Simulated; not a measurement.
Values are calculated unless marked as measured or tabulated.
All-electron atom: Rh III in [Kr] 4d7. Level of theory: scalar-relativistic Kohn-Sham, PBE, spin-polarised, spherical densities, finite nucleus; open shells are filled with parallel spins first (spin-orbit coupling, left out, can overturn this in heavy ions); Fermi nuclear charge, rms radius 4.4945 fm (a radial shooting solver on a logarithmic mesh with Libxc functionals).

Normalised radial functions P(r) = r R(r), r in bohr:

r	4s down	4p up
0.001909	0.0736	0.0020
0.002848	0.1026	0.0041
0.004249	0.1397	0.0085
0.006339	0.1835	0.0172
0.009457	0.2272	0.0343
0.01422	0.2549	0.0674
0.02122	0.2350	0.1244
0.03165	0.1287	0.2121
0.04722	-0.0838	0.3182
0.07044	-0.3351	0.3824
0.1051	-0.4104	0.2829
0.1568	-0.0729	-0.0721
0.2357	0.5141	-0.5108
0.3517	0.5505	-0.4878
0.5247	-0.3209	0.2355
0.7827	-1.1327	0.9975
1.168	-0.9441	0.9856
1.742	-0.3351	0.4556
2.599	-0.0479	0.0967
3.908	-0.0019	0.0070

4s down: eigenvalue -102.22 eV, 3 radial nodes at r = 0.0411, 0.165, 0.465 bohr, <r> = 0.976 bohr, 90 % of the charge inside 1.42 bohr. 4p up: eigenvalue -72.187 eV, 2 radial nodes at r = 0.147, 0.472 bohr, <r> = 1.08 bohr, 90 % of the charge inside 1.59 bohr.

Cost: the calculation behind this took 0.24 s on one thread (processor not recorded).
